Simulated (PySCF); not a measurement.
**Stretching NaAt**

Set-up: PySCF, scalar-relativistic core potentials, basis sets Na aug-cc-pVDZ, At aug-cc-pVDZ-PP with ECP60. Energies in eV from Na + At in their ground configurations at the same level. State: ¹Σ⁺ (singlet), closed shell.

Curves on a restricted Hartree–Fock reference rise too fast on stretching and do not dissociate correctly.

All columns are RHF. A positive dipole means Na(−)At(+).

```json
{"R (Å)": "2.429", "E (eV)": "-1.593", "μ (D)": "-8.14", "Mulliken charge on Na (basis-dependent)": "0.60", "HOMO (eV)": "-8.20", "LUMO (eV)": "-0.43", "Mayer bond order": "0.73", "⟨S²⟩": "0.00"}
{"R (Å)": "2.542", "E (eV)": "-1.903", "μ (D)": "-8.55", "Mulliken charge on Na (basis-dependent)": "0.63", "HOMO (eV)": "-8.08", "LUMO (eV)": "-0.49", "Mayer bond order": "0.67", "⟨S²⟩": "0.00"}
{"R (Å)": "2.655", "E (eV)": "-2.080", "μ (D)": "-8.98", "Mulliken charge on Na (basis-dependent)": "0.64", "HOMO (eV)": "-7.97", "LUMO (eV)": "-0.55", "Mayer bond order": "0.64", "⟨S²⟩": "0.00"}
{"R (Å)": "2.739", "E (eV)": "-2.149", "μ (D)": "-9.31", "Mulliken charge on Na (basis-dependent)": "0.64", "HOMO (eV)": "-7.89", "LUMO (eV)": "-0.59", "Mayer bond order": "0.63", "⟨S²⟩": "0.00"}
{"R (Å)": "2.824", "E (eV)": "-2.177", "μ (D)": "-9.66", "Mulliken charge on Na (basis-dependent)": "0.65", "HOMO (eV)": "-7.82", "LUMO (eV)": "-0.64", "Mayer bond order": "0.62", "⟨S²⟩": "0.00"}
{"R (Å)": "2.909", "E (eV)": "-2.174", "μ (D)": "-10.02", "Mulliken charge on Na (basis-dependent)": "0.65", "HOMO (eV)": "-7.75", "LUMO (eV)": "-0.69", "Mayer bond order": "0.61", "⟨S²⟩": "0.00"}
{"R (Å)": "3.022", "E (eV)": "-2.134", "μ (D)": "-10.52", "Mulliken charge on Na (basis-dependent)": "0.66", "HOMO (eV)": "-7.65", "LUMO (eV)": "-0.75", "Mayer bond order": "0.60", "⟨S²⟩": "0.00"}
{"R (Å)": "3.163", "E (eV)": "-2.042", "μ (D)": "-11.16", "Mulliken charge on Na (basis-dependent)": "0.68", "HOMO (eV)": "-7.53", "LUMO (eV)": "-0.84", "Mayer bond order": "0.57", "⟨S²⟩": "0.00"}
{"R (Å)": "3.332", "E (eV)": "-1.894", "μ (D)": "-11.96", "Mulliken charge on Na (basis-dependent)": "0.71", "HOMO (eV)": "-7.40", "LUMO (eV)": "-0.95", "Mayer bond order": "0.52", "⟨S²⟩": "0.00"}
{"R (Å)": "3.558", "E (eV)": "-1.665", "μ (D)": "-13.08", "Mulliken charge on Na (basis-dependent)": "0.75", "HOMO (eV)": "-7.23", "LUMO (eV)": "-1.10", "Mayer bond order": "0.46", "⟨S²⟩": "0.00"}
```

A fit through these points gives, at Re = 2.856 Å, μ = -9.80 D and dμ/dR = -4.22 D/Å; the reduced mass is 20.72 u.

How strong is the fundamental in the double-harmonic approximation, I = 42.26·(dμ/dR)²/μred km/mol?

I = 42.26·(-4.22)²/20.72 = 36.3 km/mol at RHF.

These are scalar-relativistic numbers at best; spin–orbit coupling would shift them, the dissociation energy most. Where the molecule has an RHF reference, its open-shell atoms are computed with UHF. Hartree–Fock leaves out correlation, which carries a large part of most bond energies and some tenths to 1 eV of ionisation energies.
